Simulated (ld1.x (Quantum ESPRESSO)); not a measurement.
# PBEsol TM dataset for francium, scalar-relativistic all-electron reference.

ld1.x (Quantum ESPRESSO) 7.5 input, shortened:

```
&input
   title='Fr', zed=87., rel=1, dft='PBESOL', iswitch=3,
   config='[Rn] 6d-2 7s1 7p0'
 /
 &inputp
   pseudotype=2, tm=.true., lloc=0,
   nlcc=.true., rcore=1.85
 /
3
6P  2  1   6.00   0.00  3.00  3.00  0.0
6D  3  2  -2.00   0.30  2.65  2.65  0.0
6S  1  0   2.00   0.00  3.00  3.00  0.0
 &test
   configts(1)='6s2 6p6 7s1 7p0'
 /
```

Occupied shells without a wave of their own: 7s. They enter only through the test configuration that unscreens the potential, and ld1.x also counts them in the model core charge.

All-electron outer shells of the reference configuration (PBEsol, scalar-relativistic, ld1.x):

```
shell  level (eV)  outermost node (bohr)  outermost maximum (bohr)
   5d      -57.61                   0.47                      0.90
   6s      -28.53                   0.88                      1.58
   6p      -12.24                   1.01                      1.93
   7s       -2.17                   2.12                      4.58
   7p       -0.58                   2.81                      6.92
```

Q: Is a potential produced?

A: No. ld1.x (Quantum ESPRESSO) 7.5 stopped with "run_pseudo: Errors in PS-KS equation": the pseudo-atom solver did not find the valence states with the expected number of nodes, which is the usual sign of a ghost state. Before that it printed "Warning: n=2, l=0 expected 1 nodes, found 0".

Timing: the run behind this lasted 0.51 s of wall time on one thread (processor not recorded).
